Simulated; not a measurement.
Reactions of C3H10SSi (`CC(C)([SiH3])S`).

Computed with an electronic-structure code on PBE0-D4/def2-TZVP structures; ΔE is electronic, products minus reactants. CBS: MP2 limit from def2 TZ/QZ plus the TZ coupled-cluster correction, frozen cores. This one scheme is used for every species. DFT in def2-TZVPP. B3LYP here is the variant with VWN-RPA as its local correlation; programs differ in this. For Br outer-core shells are correlated without core-valence functions, which leaves a few kJ/mol of doubt a bond. Scalar relativity is left out up to krypton. One conformer a species, not always the lowest.

```csv
reaction,B3LYP-D4 (kcal/mol)
`CC(C)([SiH3])S` + `OCF` → `FCO[SiH3]` + `CC(C)S`,-23.3
`CC(C)([SiH3])S` + `CC=N` → `C/C=N\[SiH3]` + `CC(C)S`,-12.0
`CC(C)([SiH3])S` → `CC[SiH2]CS`,-8.2
`CC(C)([SiH3])S` + H₂ → `CC(C)S` + SiH₄,-9.1
`CC(C)([SiH3])S` + `CO[SiH](O)Br` → `CO[SiH](Br)O[SiH3]` + `CC(C)S`,-29.1
`CC(C)([SiH3])S` → `CC(C)S[SiH3]`,-17.0
`CC(C)([SiH3])S` → `CCS[SiH2]C`,-26.4
`CC(C)([SiH3])S` → `CC(C)S` + `[SiH2]`,51.5
```

Task: Give the CCSD(T)/CBS values in the same order. (Estimate.)

Result: the program gave: -22.4, -10.1, -7.1, -8.0, -28.1, -16.5, -25.4, 53.2 kcal/mol.

Largest T1 diagnostic: 0.014, for `[SiH2]`.

Wall-clock times of runs on species here: PBE0-D4/def2-TZVP vibrational analysis (8 runs), 0.15 s to 2.7 min each. They ran on 2 to 4 threads of Arm Neoverse V1 or Intel Xeon at 2.8 GHz (where recorded). Some shared hosts; development build.
